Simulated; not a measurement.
A set of 12 reactions (group exchange), with CCSD(T)/CBS values in kJ/mol:

```
                                                                        reaction      ΔE
                                   `N#CCCCCC#N` + `C#CC` → `C#CCC#N` + `CCCCC#N`    24.9
    `[AsH2][InH2]` + `F[B]([AlH2])[SiH3]` → `F[B]([SiH3])[AlH][AsH2]` + `[InH3]`    11.8
                               `O[SiH2]C(F)Cl` + `C=S` → `FC(Cl)C=S` + `O[SiH3]`     7.6
                          `N[SiH](S)CCl` + `CC(C)Cl` → `CC(Cl)CCCl` + `N[SiH2]S`    39.9
                           `B[SiH](C)CF` + `C=NC#CC` → `B[SiH](C)N=C` + `CC#CCF`   -80.7
             `[NH2][Ga]([F])[Cl]` + `CC[SiH2]C` → `C[SiH2][Ga]([F])[Cl]` + `CCN`    73.5
                `CO[SiH](C)[SeH]` + `CCCC(C)CC` → `CO[SiH2][SeH]` + `CCCC(CC)CC`    63.3
           `[SiH3][BH][GaH2]` + `OC(O)(F)Cl` → `OC(O)(F)[SiH3]` + `Cl[BH][GaH2]`  -130.3
                            `O=[CH][GeH2][Cl]` + BH₃ → `[BH2][GeH2][CH]=O` + HCl    73.9
                                 `COB(N)OC` + `NC(=O)S` → `COB(S)OC` + `NC(N)=O`    -4.8
`[OH][Al]([F])[CH2][SeH]` + `C[SiH2]F` → `C[SiH](F)[SeH]` + `[CH3][Al]([OH])[F]`  -114.4
              `CO[CH2][AlH][GaH2]` + `O=CF` → `CO[CH2][AlH][F]` + `O=[CH][GaH2]`  -111.2
```

Computed with an electronic-structure code on PBE0-D4/def2-TZVP structures; ΔE is electronic, products minus reactants. CCSD(T)/CBS adds triple-zeta CCSD(T) − MP2 to the extrapolated MP2 energy (def2 sets, frozen cores). This one scheme is used for every species. Functionals use def2-TZVPP. B3LYP here is the variant with VWN-RPA as its local correlation; programs differ in this. def2 core potentials past Kr. For As, Ga, Ge, In, Se outer-core shells are correlated without core-valence functions, which leaves a few kJ/mol of doubt a bond. Scalar relativity is left out up to krypton. One conformer a species, not always the lowest. Close contacts that the SMILES don't draw, and that count in the energies: Se···Al 2.74 Å in `[OH][Al]([F])[CH2][SeH]`; Ga···O 2.22 Å in `CO[CH2][AlH][GaH2]`.

Problem. Give the mean, mean absolute and largest difference (level minus CCSD(T)/CBS, kJ/mol) for: r2SCAN-D4, B3LYP-D4, ωB97X-V, PBE, r2SCAN, B3LYP, HF/def2-TZVPP, CCSD(T)/def2-TZVPP, HF/def2-QZVPP, MP2/def2-QZVPP, SCS-MP2/def2-QZVPP, HF/CBS(def2), MP2/CBS(def2), CCSD/CBS(def2). (An estimate is asked.)

Solution. Computed: 
```tsv
level	mean	mean absolute	largest
r2SCAN-D4	2.5	6.2	15.2
B3LYP-D4	1.1	3.9	-13.2
ωB97X-V	0.8	4.1	10.8
PBE	0.9	8.9	-26.1
r2SCAN	2.4	6.1	15.2
B3LYP	-0.3	4.3	-16.4
HF/def2-TZVPP	-0.9	6.5	29.1
CCSD(T)/def2-TZVPP	0.3	2.8	9.0
HF/def2-QZVPP	-1.2	7.1	29.9
MP2/def2-QZVPP	0.1	3.9	11.4
SCS-MP2/def2-QZVPP	-0.4	4.8	12.9
HF/CBS(def2)	-1.2	7.2	30.0
MP2/CBS(def2)	0.1	4.4	10.5
CCSD/CBS(def2)	-0.6	1.5	-4.2
```

The largest T1 diagnostic in the set is 0.017, for `O=[CH][GaH2]` (customary mark 0.02).

CCSD(T)/CBS is a level of theory with its own doubt, and the functionals carry their triple-zeta basis error, so these figures describe this set and don't rank the functionals.

Wall-clock times of runs on species here (2 to 26 atoms): PBE0-D4/def2-TZVPP single point (48 runs), 0.2 to 7.5 s each on 2 to 8 threads, plus one NVIDIA H100 GPU for 8 of the runs; r2SCAN-D4/def2-TZVPP single point (48 runs), 0.6 to 13 s each on 2 to 8 threads, plus one NVIDIA H100 GPU for 8 of the runs; wB97X-V/def2-TZVPP single point (48 runs), 0.6 to 17 s each on 2 to 8 threads, plus one NVIDIA H100 GPU for 8 of the runs; MP2/def2-QZVPP single point (42 runs), 3.8 to 76 s each on 2 to 8 threads, plus one NVIDIA H100 GPU for 9 of the runs; PBE0-D4/def2-TZVP relaxation (48 runs), 0.65 s to 2.3 min each on 2 to 8 threads, plus one NVIDIA H100 GPU for 9 of the runs; PBE0-D4/def2-TZVP vibrational analysis (39 runs), 1.5 s to 6.1 min each on 2 to 8 threads, plus one NVIDIA H100 GPU for 5 of the runs. They ran on various AMD EPYC, Arm Neoverse and Intel Xeon processors (where recorded). Some hosts and some GPUs were shared with other jobs. The program was a development build.
